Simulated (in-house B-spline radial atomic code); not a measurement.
Orbital energies and mean radii along the 88-electron series, configuration [Rn] 5f2. The effective charge is n√(-2ε), a non-relativistic measure. Computed with a radial B-spline atomic code at the basis-set limit: Dirac-Hartree-Fock, average of the configuration, finite nuclei.

```json
{"ion": "Pa3+", "Z": "91", "energy of 5d5/2 (Eh)": "-4.6164", "mean radius of 5d5/2 (bohr)": "0.92098", "energy of 6s1/2 (Eh)": "-2.8469", "mean radius of 6s1/2 (bohr)": "1.531", "energy of 5p3/2 (Eh)": "-8.5286", "mean radius of 5p3/2 (bohr)": "0.79131", "effective charge of 5d5/2": "15.193"}
{"ion": "U4+", "Z": "92", "energy of 5d5/2 (Eh)": "-5.4294", "mean radius of 5d5/2 (bohr)": "0.89353", "energy of 6s1/2 (Eh)": "-3.4651", "mean radius of 6s1/2 (bohr)": "1.4675", "energy of 5p3/2 (Eh)": "-9.4999", "mean radius of 5p3/2 (bohr)": "0.77305", "effective charge of 5d5/2": "16.476"}
{"ion": "Np5+", "Z": "93", "energy of 5d5/2 (Eh)": "-6.3064", "mean radius of 5d5/2 (bohr)": "0.86757", "energy of 6s1/2 (Eh)": "-4.1353", "mean radius of 6s1/2 (bohr)": "1.4087", "energy of 5p3/2 (Eh)": "-10.539", "mean radius of 5p3/2 (bohr)": "0.7555", "effective charge of 5d5/2": "17.757"}
```

Run times: 3 timed runs behind this took 1.2 to 2.2 s of wall time each, on one thread (processor not recorded).
